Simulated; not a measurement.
Kinetic energies: the exact non-interacting value of the Kohn-Sham orbitals and orbital-free approximations, in hartree. Species: Rh4+ [Kr] 4d5; Er27+ [Kr] 4d5; Sb15+ [Kr]; No [Rn] 5f14 7s2; He [He]. Calculated with a radial shooting solver on a logarithmic mesh with Libxc functionals: non-relativistic Kohn-Sham, LDA (Slater exchange, Perdew-Wang correlation), spin-polarised, spherical densities, point nucleus. Every spin shell is full or empty, so the densities are truly spherical. Functionals are evaluated on that one density, not self-consistently.

\begin{tabular}{lrrrrr}
functional & Rh4+ & Er27+ & Sb15+ & No & He \\ \hline
exact & 4676.62 & 12143.2 & 6226.51 & 32775.1 & 2.76739 \\
Thomas-Fermi & 4421.3 & 11530 & 5893.7 & 31380 & 2.4555 \\
TF + vW & 6434.9 & 16246 & 8505.4 & 42061 & 5.2229 \\
TF + vW/5 & 4824.0 & 12473 & 6416.0 & 33516 & 3.0089 \\
LC94 & 4680.2 & 12142 & 6230.2 & 32787 & 2.7543 \\
APBEK & 4683.0 & 12146 & 6233.5 & 32792 & 2.7526 \\
revAPBEK & 4691.8 & 12166 & 6244.8 & 32832 & 2.7770 \\
Perdew 92 & 4645.5 & 12055 & 6184.4 & 32569 & 2.7636 \\
Thakkar & 4652.0 & 12055 & 6190.9 & 32500 & 2.7631 \\
Pearson & 4632.3 & 12027 & 6167.9 & 32525 & 2.6311 \\
DePristo-Kress & 4673.3 & 12119 & 6220.7 & 32710 & 2.7570 \\
\end{tabular}

Cost: 5 timed runs behind this needed 0.1 to 0.52 s of wall time each (median 0.25 s), on one thread (processor not recorded).
